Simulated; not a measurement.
Results of a calculation; reference values are marked as such.
Ra IV, 85 electrons, occupied as [Hg] 6p5 (the NIST ground configuration). Level of theory: Dirac Kohn-Sham, BLYP, spin-unpolarised, spherical densities, point nucleus; open shells fill j = l - 1/2 first (a radial shooting solver on a logarithmic mesh with Libxc functionals).

Spin-orbit splittings of the eigenvalues, e(l+1/2) - e(l-1/2), with zeta = 2 splitting/(2l+1) and mean radii in bohr:

\begin{tabular}{lrrrrr}
shell & occ. & splitting (eV) & zeta (eV) & <r> j=l-1/2 & <r> j=l+1/2 \\ \hline
2p & 6 & 3077 & 2052 & 0.04920 & 0.05890 \\
3p & 6 & 700.5 & 467.0 & 0.1480 & 0.1655 \\
3d & 10 & 145.2 & 58.08 & 0.1431 & 0.1484 \\
4p & 6 & 178.4 & 118.9 & 0.3429 & 0.3786 \\
4d & 10 & 33.11 & 13.24 & 0.3779 & 0.3889 \\
4f & 14 & 8.232 & 2.352 & 0.3850 & 0.3907 \\
5p & 6 & 39.22 & 26.15 & 0.7677 & 0.8490 \\
5d & 10 & 5.575 & 2.230 & 0.9774 & 1.008 \\
5f & 0 & 0.3750 & 0.1071 & 1.911 & 1.956 \\
6p & 5 & 6.223 & 4.148 & 1.853 & 2.067 \\
\end{tabular}

Timing: the calculation behind this needed 0.29 s on one thread (processor not recorded).
